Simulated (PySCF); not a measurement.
Identify the unknown among the candidates.

All candidates are C2H10SSi2.

| technique | computed result |
| --- | --- |
| Rotational structure | rotational constants A, B, C: 4.206, 1.165, 1.139 GHz [GFN2-xTB] |
| UV, strongest line | among the 8 lowest singlet transitions: S8 at 7.51 eV (165 nm, f = 0.055) [TDDFT CAM-B3LYP/def2-SVPD] |
| 13C NMR | chemical shifts (computed TMS as zero) by class: 35.5 (1 C), 14.1 (1 C) ppm [GIAO PBE0/pcSseg-1] |
| UV, first state | lowest singlet excitation: 5.50 eV (225 nm, f = 0.003) [TDDFT CAM-B3LYP/def2-SVPD] |
| 1H NMR | chemical shifts (computed TMS as zero) by class: 4.64 (3 H), 3.91 (3 H), 2.76 (2 H), 1.06 (2 H) ppm [GIAO PBE0/pcSseg-1] |
| Dipole | 1.75 D [CAM-B3LYP/def2-SVPD] |

Electronic properties: PySCF, gas phase, density fitting. Levels stand in brackets. Geometry: GFN2-xTB, one conformer, isolated molecule. GFN2-xTB frequencies show an imaginary mode (93i cm⁻¹), so this geometry is no minimum at that level. Each NMR value is the plain mean over a class of atoms that symmetry, rotation or inversion makes alike.

Problem. Which candidate is it?
A. `C[SiH2]SC[SiH3]`
B. `C[C@H]([SiH3])[SiH2]S`
C. `[SiH3]CCS[SiH3]`
D. `[SiH3]CC[SiH2]S`
E. `[SiH3]C([SiH3])CS`

Solution. C. It is `[SiH3]CCS[SiH3]`. Numbering: `[SiH3:1][CH2:2][CH2:3][S:4][SiH3:5]`. Its formula, C2H10SSi2, gives 0 degrees of unsaturation, so no ring and no π bond. 2 carbons fall into 2 classes; from least to most shielded: sp3 carbon bound to sulfur [C3] (35.5 ppm), sp3 carbon bound to silicon [C2] (14.1 ppm). Hydrogen classes from least to most shielded: 3 H on an SiH3 silicon, Si5 (4.64 ppm), 3 H on an SiH3 silicon, Si1 (3.91 ppm, a mean of values up to 0.7 ppm apart in this geometry), 2 H on an sp3 carbon bound to sulfur, C3 (2.76 ppm), 2 H on an sp3 carbon bound to silicon, C2 (1.06 ppm). The optimised geometry has point group C1 and is an asymmetric top.

The others, at the same levels:
- `C[C@H]([SiH3])[SiH2]S` fails: its computed 13C shifts are 13.8 (1 C), 2.9 (1 C) ppm, 1H shifts are 5.06 (1 H), 4.71 (1 H), 3.81 (3 H), 1.32 (3 H), 0.35 (1 H), -0.14 (1 H) ppm and lowest singlet excitation is 6.12 eV (203 nm, f = 0.017) (against 5.50 eV).
- `[SiH3]CC[SiH2]S` fails: its computed 13C shifts are 13.8 (1 C), 3.7 (1 C) ppm, 1H shifts are 4.81 (2 H), 3.90 (3 H), 0.74 (2 H), 0.55 (2 H), 0.13 (1 H) ppm and lowest singlet excitation is 6.07 eV (204 nm, f = 0.017) (against 5.50 eV).
- `C[SiH2]SC[SiH3]` fails: its computed 13C shifts are 9.3 (1 C), -6.4 (1 C) ppm, 1H shifts are 4.87 (2 H), 3.95 (3 H), 1.80 (2 H), 0.39 (3 H) ppm and lowest singlet excitation is 5.32 eV (233 nm, f = 0.001) (against 5.50 eV).
- `[SiH3]C([SiH3])CS` fails: its computed 1H shifts are 3.94 (6 H), 2.72 (2 H), 1.44 (1 H), 0.34 (1 H) ppm, strongest line among the 8 lowest singlet transitions is S8 at 7.74 eV (160 nm, f = 0.056) (against S8 at 7.51 eV) and rotational constant A is 3.211 GHz (against 4.206 GHz).

Each candidate is one conformer, not necessarily the lowest. The conformers computed, where there is a choice (atom-mapped SMILES and torsion angles):
- `[SiH3:1][CH2:2][CH2:3][S:4][SiH3:5]`: Si1–C2–C3–S4 55°, C2–C3–S4–Si5 77°
- `[CH3:1][C@H:2]([SiH3:3])[SiH2:4][SH:5]`: C1–C2–Si4–S5 58°, H–S5–Si4–C2 52°
- `[SiH3:1][CH2:2][CH2:3][SiH2:4][SH:5]`: Si1–C2–C3–Si4 -178°, C2–C3–Si4–S5 -62°, H–S5–Si4–C3 50°
- `[CH3:1][SiH2:2][S:3][CH2:4][SiH3:5]`: C1–Si2–S3–C4 -172°, Si2–S3–C4–Si5 -89°
- `[SiH3:1][CH:2]([SiH3:3])[CH2:4][SH:5]`: Si1–C2–C4–S5 -179°, H–S5–C4–C2 -59°

Wall times with 15 atoms in the input: PBE0/pcSseg-1 NMR shielding (5 runs), 37 to 47 s each; TDDFT CAM-B3LYP/def2-SVPD (5 runs), 58 to 75 s each. They ran on one thread of Arm Neoverse N1. The times give a sense of scale, and aren't a controlled comparison. The hosts were shared with other jobs.
